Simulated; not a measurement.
C2H9AlAsF (`[CH3][Al-]([CH3])([F])[AsH3+]`), relaxed with RKS PBE0-D4/def2-TZVP in the Gaussian-basis code of the program from a PBE-D4/def2-SVP geometry. The force threshold is 0.005 eV/Å; the program also tests the step.

The species carries charge 0 and has multiplicity 1.

Start:

```xyz
14

C    -0.051    1.555    1.364
Al    0.046    0.748   -0.428
C     1.681   -0.017   -1.213
F    -1.135    1.270   -1.542
As   -1.295   -1.580    0.097
H     0.480    0.954    2.133
H     0.427    2.560    1.361
H    -1.097    1.702    1.707
H     1.470   -0.626   -2.117
H     2.244   -0.652   -0.497
H     2.373    0.795   -1.530
H    -0.741   -2.956   -0.274
H    -2.656   -1.776   -0.564
H    -1.745   -1.977    1.503
```

(1) By how much does the energy fall, and how many steps does the optimiser take? (An estimate is asked.)

(2) Which bonds change most? (Best estimate.)

(3) Give the relaxed structure. (Best estimate.)

Results:

(1) Computed: 6.37 kJ/mol, in 36 steps, 5 of them rejected.

(2) The program gave: Al2–F4 from 1.705 to 1.677 Å; Al2–As5 from 2.737 to 2.716 Å; As5–H12 from 1.529 to 1.508 Å; As5–H14 from 1.529 to 1.510 Å.

(3) The program gave:
```xyz
14

C    -0.163    1.632    1.241
Al    0.058    0.694   -0.462
C     1.768   -0.055   -1.048
F    -1.032    1.090   -1.673
As   -1.296   -1.596    0.082
H     0.304    1.092    2.072
H     0.312    2.618    1.201
H    -1.214    1.796    1.496
H     1.661   -0.715   -1.914
H     2.264   -0.621   -0.253
H     2.457    0.745   -1.342
H    -1.482   -2.602   -1.027
H    -2.748   -1.496    0.478
H    -0.891   -2.584    1.150
```

Wall-clock times of runs on this molecule (14 atoms): PBE0-D4/def2-SVP single point, 5.5 s on 2 threads; PBE0-D4/def2-TZVP vibrational analysis, 2.3 min on one NVIDIA H100 GPU, with 2 threads; PBE0-D4/def2-TZVP relaxation, 2.5 min on one NVIDIA H100 GPU, with 2 threads. The processor wasn't recorded. Some GPUs were shared, so the times are rough. The program was a development build.
